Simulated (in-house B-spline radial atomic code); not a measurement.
Inner levels of einsteinium as electrons are removed. A shift is the extra binding of the orbital against the neutral atom ([Rn] 5f5/2(6) 5f7/2(5) 7s2). The density at the nucleus is averaged over the nuclear charge. Computed with an all-electron radial atomic-structure program (B-spline basis): Dirac-Hartree-Fock, jj configuration that fills j = l - 1/2 first, finite nuclei.

A number in brackets counts the electrons of a j subshell.

```json
{"ion": "Es62+", "configuration": "[Kr] 4d3/2(1)", "shift of 3d3/2 (eV)": "3567.46", "shift of 3d5/2 (eV)": "3553.57", "shift of 1s1/2 (eV)": "3725.83", "radius of 3d3/2 (bohr)": "0.12007", "radius of 3d5/2 (bohr)": "0.1255", "radius of 1s1/2 (bohr)": "0.012201", "Σ<r²> (bohr²)": "1.1132", "change of density at nucleus (bohr⁻³)": "4577.05"}
{"ion": "Es63+", "configuration": "[Ar] 3d10 4s2 4p6", "shift of 3d3/2 (eV)": "3674.91", "shift of 3d5/2 (eV)": "3663.01", "shift of 1s1/2 (eV)": "3850.83", "radius of 3d3/2 (bohr)": "0.11993", "radius of 3d5/2 (bohr)": "0.12531", "radius of 1s1/2 (bohr)": "0.012202", "Σ<r²> (bohr²)": "1.0244", "change of density at nucleus (bohr⁻³)": "6753.62"}
{"ion": "Es64+", "configuration": "[Ar] 3d10 4s2 4p1/2(2) 4p3/2(3)", "shift of 3d3/2 (eV)": "3780.55", "shift of 3d5/2 (eV)": "3767.36", "shift of 1s1/2 (eV)": "3978.37", "radius of 3d3/2 (bohr)": "0.11979", "radius of 3d5/2 (bohr)": "0.12516", "radius of 1s1/2 (bohr)": "0.012201", "Σ<r²> (bohr²)": "0.92971", "change of density at nucleus (bohr⁻³)": "9209.06"}
{"ion": "Es65+", "configuration": "[Ar] 3d10 4s2 4p1/2(2) 4p3/2(2)", "shift of 3d3/2 (eV)": "3886.9", "shift of 3d5/2 (eV)": "3872.41", "shift of 1s1/2 (eV)": "4107.02", "radius of 3d3/2 (bohr)": "0.11964", "radius of 3d5/2 (bohr)": "0.12501", "radius of 1s1/2 (bohr)": "0.012201", "Σ<r²> (bohr²)": "0.83643", "change of density at nucleus (bohr⁻³)": "11695.7"}
{"ion": "Es66+", "configuration": "[Ar] 3d10 4s2 4p1/2(2) 4p3/2(1)", "shift of 3d3/2 (eV)": "3993.96", "shift of 3d5/2 (eV)": "3978.15", "shift of 1s1/2 (eV)": "4236.77", "radius of 3d3/2 (bohr)": "0.1195", "radius of 3d5/2 (bohr)": "0.12486", "radius of 1s1/2 (bohr)": "0.012201", "Σ<r²> (bohr²)": "0.7445", "change of density at nucleus (bohr⁻³)": "14212.9"}
{"ion": "Es67+", "configuration": "[Ar] 3d10 4s2 4p1/2(2)", "shift of 3d3/2 (eV)": "4101.73", "shift of 3d5/2 (eV)": "4084.58", "shift of 1s1/2 (eV)": "4367.63", "radius of 3d3/2 (bohr)": "0.11935", "radius of 3d5/2 (bohr)": "0.1247", "radius of 1s1/2 (bohr)": "0.0122", "Σ<r²> (bohr²)": "0.65389", "change of density at nucleus (bohr⁻³)": "16761.1"}
{"ion": "Es68+", "configuration": "[Ar] 3d10 4s2 4p1/2(1)", "shift of 3d3/2 (eV)": "4217.8", "shift of 3d5/2 (eV)": "4200.81", "shift of 1s1/2 (eV)": "4519.46", "radius of 3d3/2 (bohr)": "0.11917", "radius of 3d5/2 (bohr)": "0.12451", "radius of 1s1/2 (bohr)": "0.0122", "Σ<r²> (bohr²)": "0.57947", "change of density at nucleus (bohr⁻³)": "10463.1"}
{"ion": "Es69+", "configuration": "[Ar] 3d10 4s2", "shift of 3d3/2 (eV)": "4334.64", "shift of 3d5/2 (eV)": "4317.8", "shift of 1s1/2 (eV)": "4672.68", "radius of 3d3/2 (bohr)": "0.11898", "radius of 3d5/2 (bohr)": "0.12432", "radius of 1s1/2 (bohr)": "0.012199", "Σ<r²> (bohr²)": "0.50616", "change of density at nucleus (bohr⁻³)": "4020.93"}
{"ion": "Es70+", "configuration": "[Ar] 3d10 4s1", "shift of 3d3/2 (eV)": "4450.36", "shift of 3d5/2 (eV)": "4432.6", "shift of 1s1/2 (eV)": "4815.63", "radius of 3d3/2 (bohr)": "0.11882", "radius of 3d5/2 (bohr)": "0.12414", "radius of 1s1/2 (bohr)": "0.012199", "Σ<r²> (bohr²)": "0.43115", "change of density at nucleus (bohr⁻³)": "-54790.1"}
```

Time and hardware: 10 timed runs behind this took 0.46 to 1.7 s of wall time each (median 0.51 s), on one thread (processor not recorded).
